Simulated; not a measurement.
A set of 12 reactions (ligand exchange), with CCSD(T)/CBS values in kJ/mol:

```tsv
reaction	ΔE
`O[SiH2][S][GeH3]` + CH₃NH₂ → `C[NH][GeH3]` + `O[SiH2]S`	49.5
`O[SiH](F)[AlH2]` + `C=C[SiH2]S` → `C=C[SiH2][S][AlH2]` + `O[SiH2]F`	-146.0
`CB[SiH2]S` + `BO` → `BO[SiH2]S` + `BC`	-104.8
`[F][GeH2][SiH2][SiH3]` + H₂S → `[SiH3][SiH2]S` + `[F][GeH3]`	-32.9
`C/C([SiH3])=N\[SiH3]` + `[AsH3]` → `[SiH3][AsH2]` + `C/C=N\[SiH3]`	-47.1
`[SiH3]/C=C\[SiH2]Cl` + `[CH3][In]([NH2])[OH]` → `[CH3][In]([NH2])[O][SiH3]` + `C=C[SiH2]Cl`	-123.9
`C[O][SnH]([Cl])[Cl]` + H₂Se → `[Cl][SnH]([Cl])[SeH]` + CH₃OH	-51.4
`CN(C)BF` + `OC(F)(F)F` → `FBOC(F)(F)F` + `CNC`	20.1
`[F][Sn][Cl]` + `O[SiH3]` → `[SiH3][O][Sn][Cl]` + H–F	8.1
`OB(F)F` + `[NH2][GeH3]` → `OB(F)[NH][GeH3]` + H–F	22.5
`CO[SiH](C)Cl` + `O[SiH3]` → `CO[SiH](Cl)O[SiH3]` + CH₄	-131.3
`NC[SiH2][SiH2]Cl` + `O[SiH](O)F` → `O[SiH](F)O[SiH2]Cl` + `NC[SiH3]`	-122.1
```

Calculated with an electronic-structure code (gas phase, PBE0-D4/def2-TZVP geometries, no zero-point term in ΔE). CCSD(T)/CBS is the MP2 limit (def2-TZVPP, def2-QZVPP) plus CCSD(T) − MP2 in def2-TZVPP, frozen cores. This one scheme is used for every species. Double bonds are as drawn, so ΔE can hold a change between cis and trans. Functionals use def2-TZVPP. B3LYP here is the variant with VWN-RPA as its local correlation; programs differ in this. def2 core potentials past Kr. For As, Ge, In, Se, Sn outer-core shells are correlated without core-valence functions, which leaves a few kJ/mol of doubt a bond. Scalar relativity is left out up to krypton. Each species was taken in one conformer, which may not be the lowest.

Give the mean, mean absolute and largest difference (level minus CCSD(T)/CBS, kJ/mol) for: r2SCAN-D4, PBE0-D4, ωB97X-V, B2PLYP, PBE, r2SCAN, B3LYP, HF/def2-TZVPP, CCSD/def2-TZVPP, CCSD(T)/def2-TZVPP, MP2/def2-QZVPP, HF/CBS(def2), MP2/CBS(def2), CCSD/CBS(def2). (Best estimate.)

The program gave:
```
             level  mean  mean absolute  largest
         r2SCAN-D4   3.4            3.6     12.4
           PBE0-D4   6.0            8.1     17.2
           ωB97X-V   2.9            3.6     12.1
            B2PLYP   0.4            4.1     10.7
               PBE  11.1           12.5     26.7
            r2SCAN   3.5            3.9     14.2
             B3LYP   3.1            5.4     20.1
     HF/def2-TZVPP  -8.1           14.2    -27.8
   CCSD/def2-TZVPP  -0.5            2.9     -5.4
CCSD(T)/def2-TZVPP   0.6            1.9      5.6
    MP2/def2-QZVPP  -3.6            4.1    -12.3
      HF/CBS(def2)  -8.8           15.3    -29.8
     MP2/CBS(def2)  -3.6            4.5    -13.3
    CCSD/CBS(def2)  -1.1            2.1     -3.9
```

The largest T1 diagnostic in the set is 0.016, for `[F][Sn][Cl]` (customary mark 0.02).

CCSD(T)/CBS is a level of theory with its own doubt, and the functionals carry their triple-zeta basis error, so these figures describe this set and don't rank the functionals.

Wall-clock times of runs on species here (2 to 14 atoms): PBE0-D4/def2-TZVPP single point (46 runs), 0.15 to 11 s each on 2 to 4 threads, plus one NVIDIA H100 GPU for 2 of the runs; wB97X-V/def2-TZVPP single point (46 runs), 0.4 to 14 s each on 2 to 4 threads, plus one NVIDIA H100 GPU for 2 of the runs; PBE0-D4/def2-TZVP relaxation (46 runs), 0.6 to 97 s each on 2 to 4 threads, plus one NVIDIA H100 GPU for 2 of the runs; PBE0-D4/def2-TZVP vibrational analysis (39 runs), 1.2 s to 3.6 min each on 2 to 4 threads, plus one NVIDIA H100 GPU for one of the runs. They ran on various AMD EPYC, Arm Neoverse and Intel Xeon processors (where recorded). Some hosts and some GPUs were shared, so the times are rough. The program was a development build.
